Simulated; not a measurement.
Values are calculated unless marked as measured or tabulated.
Species: Am II. Configuration: [Hg] 5f7 6p5 7s1 6d1 (not the ground configuration). Code: a radial shooting solver on a logarithmic mesh with Libxc functionals. Model: Dirac Kohn-Sham, revPBE, spin-unpolarised, spherical densities, finite nucleus; open shells fill j = l - 1/2 first; Fermi nuclear charge, rms radius 5.9048 fm.

Unscreened Slater integrals over Kohn-Sham orbitals (hartree). Large and small components are both included. Empty in this configuration: 6d5/2.

| integral | value |
|---|---|
| F0(6d3/2,6d3/2) | 0.32188 |
| F2(6d3/2,6d3/2) | 0.16670 |
| F0(6d3/2,7s1/2) | 0.27354 |
| G2(6d3/2,7s1/2) | 0.10503 |
| F0(6d3/2,5f7/2) | 0.39979 |
| F2(6d3/2,5f7/2) | 0.13306 |
| G3(6d3/2,5f7/2) | 0.063433 |
| G5(6d3/2,5f7/2) | 0.046657 |
| F0(6d3/2,5f5/2) | 0.40198 |
| F2(6d3/2,5f5/2) | 0.13001 |
| G1(6d3/2,5f5/2) | 0.083182 |
| G3(6d3/2,5f5/2) | 0.059438 |
| F0(6d3/2,6d5/2) | 0.31268 |
| F2(6d3/2,6d5/2) | 0.16143 |
| G2(6d3/2,6d5/2) | 0.16105 |
| G4(6d3/2,6d5/2) | 0.10559 |
| F0(7s1/2,7s1/2) | 0.24784 |
| F0(7s1/2,5f7/2) | 0.31085 |
| G3(7s1/2,5f7/2) | 0.022312 |
| F0(7s1/2,5f5/2) | 0.31192 |
| G3(7s1/2,5f5/2) | 0.020643 |
| F0(7s1/2,6d5/2) | 0.26856 |
| G2(7s1/2,6d5/2) | 0.11120 |
| F0(5f7/2,5f7/2) | 0.68338 |
| F2(5f7/2,5f7/2) | 0.33127 |
| F4(5f7/2,5f7/2) | 0.21351 |
| F6(5f7/2,5f7/2) | 0.15576 |
| F0(5f7/2,5f5/2) | 0.69465 |
| F2(5f7/2,5f5/2) | 0.33735 |
| F4(5f7/2,5f5/2) | 0.21765 |
| G2(5f7/2,5f5/2) | 0.33693 |
| G4(5f7/2,5f5/2) | 0.21744 |
| G6(5f7/2,5f5/2) | 0.15872 |
| F0(5f7/2,6d5/2) | 0.38120 |
| F2(5f7/2,6d5/2) | 0.12063 |
| F4(5f7/2,6d5/2) | 0.063881 |
| G1(5f7/2,6d5/2) | 0.077088 |
| G3(5f7/2,6d5/2) | 0.054859 |
| G5(5f7/2,6d5/2) | 0.040492 |
| F0(5f5/2,5f5/2) | 0.70642 |
| F2(5f5/2,5f5/2) | 0.34400 |
| F4(5f5/2,5f5/2) | 0.22224 |
| F0(5f5/2,6d5/2) | 0.38310 |
| F2(5f5/2,6d5/2) | 0.11759 |
| F4(5f5/2,6d5/2) | 0.061353 |
| G1(5f5/2,6d5/2) | 0.070570 |
| G3(5f5/2,6d5/2) | 0.051123 |
| G5(5f5/2,6d5/2) | 0.037969 |
| F0(6d5/2,6d5/2) | 0.30430 |
| F2(6d5/2,6d5/2) | 0.15730 |
| F4(6d5/2,6d5/2) | 0.10303 |

Run time: the run behind this took 0.31 s on one thread (processor not recorded).
